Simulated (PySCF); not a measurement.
# Ionisation energy of Po by level of theory

Po [Xe] 4f14 5d10 6s2 6p4 (3P) → Po⁺ [Xe] 4f14 5d10 6s2 6p3 (4S), as a difference of total energies. All numbers are calculated (PySCF 2.14, a scalar-relativistic core potential, in aug-cc-pVQZ-PP with ECP60MDF (7s7p5d3f2g, 92 functions)). Correlated levels: valence: 5s2 5p6 5d10 frozen. The calculations carry no spin-orbit coupling.

```json
{"method": "UHF", "ionisation energy (eV)": "7.264"}
{"method": "LDA", "ionisation energy (eV)": "8.611"}
{"method": "PBE", "ionisation energy (eV)": "8.308"}
{"method": "PBE0", "ionisation energy (eV)": "8.287"}
{"method": "r2SCAN", "ionisation energy (eV)": "8.257"}
{"method": "BLYP", "ionisation energy (eV)": "8.350"}
{"method": "TPSS", "ionisation energy (eV)": "8.281"}
{"method": "PW91", "ionisation energy (eV)": "8.372"}
{"method": "B2PLYP", "ionisation energy (eV)": "8.282"}
{"method": "MP2 (valence)", "ionisation energy (eV)": "7.996"}
{"method": "SCS-MP2 (valence)", "ionisation energy (eV)": "8.072"}
```

How much does correlation contribute at MP2 (valence)?

7.996 − (7.264) = 0.732 eV, measured against UHF.

Spin-orbit coupling is strong in these open shells (close to jj coupling). The scalar numbers leave it out and a first-order estimate fails, so it can dominate the gap to the real levels.

Errors of the correlated levels include the incompleteness of this basis and the frozen core.

For comparison: 8.418 eV (measured; NIST Atomic Spectra Database, ionization energies).
